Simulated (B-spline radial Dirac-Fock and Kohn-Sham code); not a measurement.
**Auger decay of the 2p1/2 hole in Db⁷⁺**

System: dubnium as Db⁷⁺, configuration 1s2 2s2 2p6 3s2 3p6 3d10 4s2 4p6 4d10 4f14 5s2 5p6 5d10 5f12 6s2 6p6 (tabulated as the ground configuration, which this calculation does not bear out).

Calculated with a B-spline atomic structure program, using one-electron (LDA, Dirac) transition rates at Dirac-Fock energies. Kinetic energies are configuration averages from the vacuum level; the two-hole energies are estimated from single-hole states.

| transition | kinetic energy (eV) | width (meV) | share (%) |
| --- | --- | --- | --- |
| L2-L3M3 | 1022.9 | 190 | 3.3 |
| L2-L3M4 | 1709.4 | 1210 | 21.2 |
| L2-L3M5 | 2052.8 | 252 | 4.4 |
| L2-L3N2 | 5151.2 | 286 | 5.0 |
| L2-L3N4 | 6005.1 | 261 | 4.6 |
| L2-M1M2 | 14199.7 | 188 | 3.3 |
| L2-M2M2 | 14640.3 | 184 | 3.2 |
| L2-M2M3 | 16458.5 | 385 | 6.7 |
| L2-M2M5 | 17487.3 | 204 | 3.6 |
| L2-M4M5 | 19992.6 | 420 | 7.4 |

Coster-Kronig rates are the weakest part of this model and often come out 1.5 to 2.5 times too large. The listed channels hold 63 % of the non-radiative rate. Summed by principal shells, of 5.72 eV in all: LMM 33.1 %, LLM 28.9 %, LMN 15.5 %, LLN 12.2 %, LMO 3.8 %, LLO 2.9 %.
